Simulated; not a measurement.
Values are calculated unless marked as measured or tabulated.
Kinetic energies: the exact non-interacting value of the Kohn-Sham orbitals and orbital-free approximations, as 100 (|E| - |E exact|)/|E exact|, negative where the magnitude is too small. Species: Kr [Kr]; Po4+ [Hg]; Hg34+ [Kr] 4d10. Code: a radial shooting solver on a logarithmic mesh with Libxc functionals. Model: non-relativistic Kohn-Sham, exchange-only B88, spin-polarised, spherical densities, point nucleus. Every spin shell is full or empty, so the densities are truly spherical. Functionals are evaluated on that one density, not self-consistently.

functional            Kr     Po4+    Hg34+
exact (hartree)  2752.10  20673.6  17791.0
Thomas-Fermi       -5.87    -4.53    -4.90
von Weizsacker    -53.66   -65.17   -63.01
APBEK              +0.11    +0.06    -0.05
Perdew 92          -0.72    -0.66    -0.78
Thakkar            -0.48    -0.78    -0.84
LKT               +21.77   +15.64   +16.69
PG1               +17.19   +12.18   +13.04
DePristo-Kress     -0.08    -0.19    -0.28
Ernzerhof          -0.39    -0.46    -0.54

Time and hardware: 3 timed runs behind this took 0.2 to 0.31 s of wall time each, on one thread (processor not recorded).
